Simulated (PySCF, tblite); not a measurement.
Isomers of C4H10Si2. Method: GFN2-xTB as coded in tblite; computed harmonic values from a numerical Hessian at the method's own geometry, unscaled. This tight-binding method is rough: wavenumbers can miss measured ones by several per cent, in bad cases by 10 to 20. Modes of hydrogen on silicon can be 10 to 20 % off. One conformer each.

Electronic energies: PBE0/pcSseg-1 single points on the GFN2-xTB geometries (PySCF, gas phase).

```csv
SMILES,"electronic energy, lowest = 0 (kJ/mol)"
[SiH3]CC#CC[SiH3],77.4
C=C[C@]1([SiH3])C[SiH2]1,69.6
[SiH3]CC1=C[SiH2]C1,0.0
```

**Question.** How do GFN2-xTB zero-point energies change the relative energies?

**Answer.** 
```json
{"SMILES": "[SiH3]CC1=C[SiH2]C1", "ZPE (kJ/mol)": "302.7", "of it from modes above 1550 cm⁻¹": "166.6", "electronic (kJ/mol)": "0.0", "with ZPE, lowest = 0 (kJ/mol)": "0.0", "lowest mode (cm⁻¹)": "49", "rings": "1"}
{"SMILES": "C=C[C@]1([SiH3])C[SiH2]1", "ZPE (kJ/mol)": "300.7", "of it from modes above 1550 cm⁻¹": "170.2", "electronic (kJ/mol)": "69.6", "with ZPE, lowest = 0 (kJ/mol)": "67.6", "lowest mode (cm⁻¹)": "58", "rings": "1"}
{"SMILES": "[SiH3]CC#CC[SiH3]", "ZPE (kJ/mol)": "290.9", "of it from modes above 1550 cm⁻¹": "165.9", "electronic (kJ/mol)": "77.4", "with ZPE, lowest = 0 (kJ/mol)": "65.6", "lowest mode (cm⁻¹)": "8i", "rings": "0"}
```

The zero-point energies span 11.8 kJ/mol, from `[SiH3]CC#CC[SiH3]` to `[SiH3]CC1=C[SiH2]C1`. Slightly imaginary modes are left out of the zero-point energy: `[SiH3]CC#CC[SiH3]` 8.4i cm⁻¹. The lowest isomer stays, but the order above it changes.

**Question.** And how do the electronic energies of GFN2-xTB itself compare?

**Answer.** `[SiH3]CC1=C[SiH2]C1` 0.0; `C=C[C@]1([SiH3])C[SiH2]1` 76.6; `[SiH3]CC#CC[SiH3]` 18.6 kJ/mol, lowest = 0. Against the energies above, taken from the same isomer `[SiH3]CC1=C[SiH2]C1`, the largest difference is 58.8 kJ/mol.

Wall times with 16 atoms in the input: PBE0/pcSseg-1 NMR shielding in PySCF (3 runs), 50 to 83 s each. They ran on one thread of Arm Neoverse N1 or Intel Xeon at 2.5 GHz. Each time covers all that its run computed. The hosts were shared with other jobs, which can slow a run.
